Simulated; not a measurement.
**Reading a saddle point**

A first-order saddle point of GaH4O2F, closed shell, PBE0-D4/def2-TZVP, with one imaginary mode of 1005i cm⁻¹:

```
atom    x (Å)    y (Å)    z (Å)
 Ga1  -0.2423  -0.1277  -0.1891
  H2   1.3149  -0.6587   0.4751
  O3  -0.2403   0.2122  -1.9220
  O4  -1.6665  -0.8134   0.5981
  H5   1.2409   0.3085   0.8281
  F6   0.6259   1.3117   0.8898
  H7   0.5556   0.6491  -2.2313
  H8  -1.5880  -0.8819   1.5516
```

Program: an electronic-structure code. Basis: def2-TZVPP and def2-QZVPP. Cores are frozen in the correlated methods. Filled d shells of the heavier atoms are correlated. The def2 sets are not built for correlating such inner shells, so the correlated values are less sure here. Extrapolation: Hartree–Fock as exp(−7.88 √X), correlation as X^−2.97.

(1) Which contacts change along the imaginary mode, and what lies on either side? (A judgement: the text doesn't fix the answer.)

(2) Which side is lower, and how far does the saddle lie above each? (An estimate is asked for; the value comes from the calculation.)

No T1 diagnostic of these runs exceeds 0.015.

Answers

(1) Computed: The step is GaH₃O₂ ([OH][GaH][OH]) + HF → GaH₂O₂F ([OH][Ga]([OH])[F]) + H₂, with the molecules in contact on both sides. Shortening one way: Ga1–F6, H2–H5; lengthening the same way: Ga1–H2, H5–F6.
```tsv
pair	one side (Å)	saddle (Å)	other side (Å)
Ga1–F6	2.44	2.00	1.76
H2–H5	2.75	1.03	0.75
Ga1–H2	1.56	1.77	2.54
H5–F6	0.92	1.18	2.65
```

(2) By the calculation: The side with Ga1–F6, H2–H5 short is lower by 49.5 kJ/mol; the saddle lies 120.3 kJ/mol above it and 70.8 kJ/mol above the other (CCSD(T) at an estimated basis limit (MP2 extrapolated from triple and quadruple zeta, plus CCSD(T) − MP2 in triple zeta); electronic energies).

Labels in which every atom is bracketed show which atoms are joined, not bond orders.

For scale, one of the runs: CCSD(T)/def2-TZVPP, 197 basis functions (an equivalent command: `dft run in.yaml --threads 4`). Hardware: 4 CPU threads, shared host. Wall time 92 s; peak host memory 2.5 GiB.
